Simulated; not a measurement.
All-electron atom: Pa3+ in [Rn] 5f2 (the NIST ground configuration). Method: scalar-relativistic Kohn-Sham, PBE, spin-polarised, spherical densities, finite nucleus; open shells are filled with parallel spins first (spin-orbit coupling, left out, can overturn this in heavy ions); Fermi nuclear charge, rms radius 5.6995 fm; computed with a radial shooting solver on a logarithmic mesh with Libxc functionals.

Normalised radial functions P(r) = r R(r), r in bohr:

```
   r/bohr * 6p up (the largest magnitude, 0.869, reaches the edge; | marks zero)
 0.001547                             *
 0.002402                             *
 0.003729                             |*
 0.005791                             |*
 0.008991                             | *
  0.01396                             |  *
  0.02168                             |    *
  0.03366                             |    *
  0.05226                             | *
  0.08115                         *   |
    0.127                       *     |
   0.1972                             |   *
   0.3062                             |        *
   0.4754                     *       |
   0.7382                  *          |
    1.146                             |               *
     1.78                             |                          *
    2.763                             |            *
    4.291                             | *
```

6p up: eigenvalue -44.695 eV, 4 radial nodes at r = 0.0604, 0.172, 0.397, 0.906 bohr, <r> = 1.82 bohr, 90 % of the charge inside 2.60 bohr.

The calculation behind this took 0.43 s (wall time) on one thread (processor not recorded).
